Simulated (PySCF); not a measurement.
Level of theory: delta-SCF UKS SCAN, pcX-2 on the ionised atom, pcseg-1 elsewhere, spin-free X2C in PySCF 2.14.0. Geometries: PBE0-D3(BJ)/def2-SVP; isolated species, one conformer each. Values against the vacuum level.

Question: Order these sites by rising C 1s binding energy.
A. C4 in `[CH2:1]=[CH:2][CH2:3]/[C:4]([CH3:5])=[C:6](\[CH3:7])[O:8][GeH3:9]`
B. C3 in `[CH3:1][CH2:2][c:3]1[cH:4][n:5][n:6]([CH2:7][CH3:8])[n:9]1`
C. C1 in `[CH2:1]=[C:2]([CH2:3]/[CH:4]=[CH:5]/[CH2:6][CH3:7])[O:8][GeH3:9]`
D. C9 in `[GeH3:1][O:2][C@@H:3]1[CH2:4][CH2:5][C@@H:6]2[CH2:7][C@@H:8]2[CH2:9]1`
E. C2 in `[CH3:1][CH:2]([CH3:3])[O:4][GeH:5]1[CH2:6][CH:7]=[CH:8][CH2:9]1`
F. C7 in `[CH3:1][C@@H:2]1[CH2:3][C@H:4]([O:5][GeH3:6])[C:7]12[CH2:8][CH2:9]2`

Answer: C (289.10 eV), A (289.40 eV), F (290.00 eV), D (290.27 eV), B (290.88 eV), E (291.76 eV).

The highest is bonded to O, 2 C and H, the lowest to C (double bond) and 2 H; the range is 2.66 eV.

Question: Order these sites by rising O 1s binding energy.
A. Oxygen in `CC(C)[O][GeH]1[CH2]C=C[CH2]1`
B. Oxygen in `CC[C@@H]1C=C[C@@H](OC)[GeH2]1`
C. Oxygen in `[GeH3][O][C@@H]1CC[C@@H]2C[C@@H]2C1`
D. Oxygen in `C=C(C/C=C/CC)[O][GeH3]`

Answer: A (536.83 eV), C (537.16 eV), D (537.60 eV), B (537.92 eV).

The highest is bonded to 2 C, the lowest to C and Ge; the range is 1.09 eV.

Timing: 7 timed runs behind this (inputs of 20 to 23 atoms) needed 97 s to 5.1 min of wall time each (median 3 min), on one thread of various Arm Neoverse processors. The hosts were shared with other jobs.
